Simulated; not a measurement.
At IV, configuration [Hg] 6p2. Method: Dirac Kohn-Sham, PBE, spin-unpolarised, spherical densities, finite nucleus; open shells fill j = l - 1/2 first; Fermi nuclear charge, rms radius 5.5391 fm; computed with a radial shooting solver on a logarithmic mesh with Libxc functionals.

Spin-orbit splittings of the eigenvalues, e(l+1/2) - e(l-1/2), with zeta = 2 splitting/(2l+1) and mean radii in bohr:

shell	occ.	splitting (eV)	zeta (eV)	<r> j=l-1/2	<r> j=l+1/2
2p	6	2600	1733	0.05196	0.06126
3p	6	586.0	390.7	0.1559	0.1728
3d	10	123.3	49.30	0.1498	0.1548
4p	6	146.4	97.57	0.3632	0.3983
4d	10	27.30	10.92	0.4000	0.4110
4f	14	6.496	1.856	0.4149	0.4207
5p	6	29.83	19.88	0.8346	0.9199
5d	10	3.950	1.580	1.096	1.131
6p	2	4.144	2.763	2.116	2.334

Time and hardware: the calculation behind this took 0.23 s on one thread (processor not recorded).
